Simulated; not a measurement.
Ideal-gas functions of CHFInNO, SMILES `N#C[O][InH][F]` at 800 K and 1 bar, from a frequency run at PBE0-D4/def2-TZVP.

Molar mass 176.84 g/mol, point group Cs (symmetry number 1), electronic degeneracy 1, moments of inertia 77.661, 300.155, 377.815 u Å². Harmonic wavenumbers (cm⁻¹, unscaled): 57, 80, 158, 379, 402, 441, 560, 609, 630, 1201, 1967, 2365.

Use S(trans) = R[1.5 ln M + 2.5 ln T − 1.1517]; rotational temperatures θ = 24.2544 K / I; S(rot) = R[ln(√π/σ · √(T³/θAθBθC)) + 1.5]; for each mode x = 1.438777 ν̃/T, S = R[x/(eˣ − 1) − ln(1 − e⁻ˣ)] and H = RT x/(eˣ − 1); 1 cm⁻¹ = 0.0119627 kJ/mol; R = 8.31446 J/(mol·K).

By hand: the entropy, in J/(mol·K).

Translation 193.9. Rotation: θ = 0.3123, 0.0808, 0.0642 K, giving 127.3. Vibration, mode by mode: 27.26, 24.44, 18.80, 11.66, 11.19, 10.46, 8.60, 7.96, 7.71, 3.36, 1.13, 0.63, in all 133.2. Electronic 0.0. Sum 454.4 J/(mol·K).

By hand: H − E and G − E in kJ/mol, counted from the electronic energy.

Zero-point energy ½ × 8849 × 0.0119627 = 52.9; thermal vibration 45.9; translation, rotation and pV give 4 RT = 26.6. H − E = 125.4 kJ/mol, and G − E = 125.4 − 800 × 454.4/1000 = -238.1 kJ/mol.

Vibration gives 29 % of the entropy, 51.7 J/(mol·K) of it from the modes under 150 cm⁻¹: soft modes count most, and the harmonic formula is weakest for them. The sum counts one conformer and one mirror image; others add a mixing term.

Wall-clock times of runs on this molecule (6 atoms): PBE0-D4/def2-TZVP relaxation, 42 s; PBE0-D4/def2-TZVP vibrational analysis, 2.2 min. They ran on 2 threads of Arm Neoverse V1. The hosts were shared with other jobs. The program was a development build.
